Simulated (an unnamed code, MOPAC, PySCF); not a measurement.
Dimer: HF (SMILES F) (first 2 atoms) with CHF3 (SMILES FC(F)F); geometry from B3LYP-D3(BJ)/def2-TZVP, rigid monomers moved along the line of their centres of mass till H2···F3 is 2.84 Å.
(charge 0, multiplicity 1):
```xyz
7

F      0.25024     0.23257    -0.14423
H     -0.02466     0.91422     0.42293
F     -0.21002     1.10133     3.25069
C      0.17425    -0.07384     3.81547
F     -0.86562    -0.55697     4.49877
F      1.16804     0.18888     4.66688
H      0.49242    -0.76705     3.03820
```

Counterpoise-corrected where a basis set is named; no monomer relaxation. Rows marked so take none.

Frozen-core correlation. CBS: X⁻³ extrapolation of the correlation energy, Hartree–Fock from the larger set. Rows in 6-31G* carry no dispersion term and start afresh at each structure (6-31G* with six Cartesian d functions). The state that PM3, PM7 reach isn't checked; PM7 holds dispersion and hydrogen-bond terms.

Codes used: the unnamed code with Gaussian orbitals; MOPAC for PM3, PM7 (differences of heats of formation); PySCF for 6-31G* rows. Values without a source in brackets are computed.

```tsv
level	interaction energy (kcal/mol)
PM3	-0.61
PM7	-0.64
r2SCAN/def2-TZVPPD	-1.46
B3LYP/6-31G* (no counterpoise)	-2.04
PBE0/def2-TZVPPD	-1.35
M06-2X/6-31G* (no counterpoise)	[?]
wB97X-V/def2-TZVPPD	-1.57
SCS-MP2/aug-cc-pVTZ	[?]
MP2/CBS(aug-cc-pVDZ, aug-cc-pVTZ) + ΔCCSD(T)/aug-cc-pVDZ	-1.54
```

Problem. What belongs in the gaps?

Solution. 
- M06-2X/6-31G* (no counterpoise), interaction energy (kcal/mol): -2.16
- SCS-MP2/aug-cc-pVTZ, interaction energy (kcal/mol): -1.40
